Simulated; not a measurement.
Consider the isomerisation: `[CH2][SiH2]OC`• → `CO[SiH]C`•.

Calculated with an electronic-structure code (gas phase, PBE0-D4/def2-TZVP geometries, no zero-point term in ΔE). CBS: MP2 limit from def2 TZ/QZ plus the TZ coupled-cluster correction, frozen cores. Functionals use def2-TZVPP. No spin–orbit coupling; open shells (•) take unrestricted orbitals. One conformer a species, not always the lowest.

(1) Is it downhill or uphill in electronic energy at CCSD(T)/CBS, and by how much? (Estimate.)

(2) What do these levels give: B97M-V, BHLYP-D4, PBE0, LC-ωPBE, RPA@PBE/def2-TZVPP, HF/def2-QZVPP? (An estimate is asked.)

Largest T1 diagnostic among the species: 0.013.

## Answers

(1) The program gave: Downhill: ΔE = -10.4 kcal/mol.

(2) The calculation gave: B97M-V -10.3, BHLYP-D4 -8.2, PBE0 -12.7, LC-ωPBE -11.6, RPA@PBE/def2-TZVPP -10.7, HF/def2-QZVPP -2.8 kcal/mol.

From r2SCAN to r2SCAN0 (25 % exact exchange), in def2-TZVPP and without D4, ΔE moves by +0.9 kcal/mol. In def2-TZVPP, CCSD(T) changes the Hartree–Fock value by −7.6 kcal/mol (the triples alone add −1.2 kcal/mol) and MP2 changes it by −9.9 kcal/mol. Leaving LDA and LC-ωPBE aside and taking each functional with its dispersion term where it has one, the values, not all of them listed here, spread over 6.8 kcal/mol, from PBE-D4 to BHLYP-D4. LDA lies −3.5 kcal/mol from PBE without D4.

Wall times of runs on species here (11 atoms): PBE-D4/def2-TZVPP single point (2 runs), 1.1 to 1.5 s each; BHLYP-D4/def2-TZVPP single point (2 runs), 1.6 to 2.3 s each; MP2/def2-QZVPP single point (2 runs), 7 to 12 s each; CCSD(T)/def2-TZVPP single point (2 runs), 3.3 to 3.5 min each. They ran on 4 threads of AMD EPYC 9R45 or Intel Xeon 6985P-C. The hosts were shared, so the times are rough. The program was a development build.
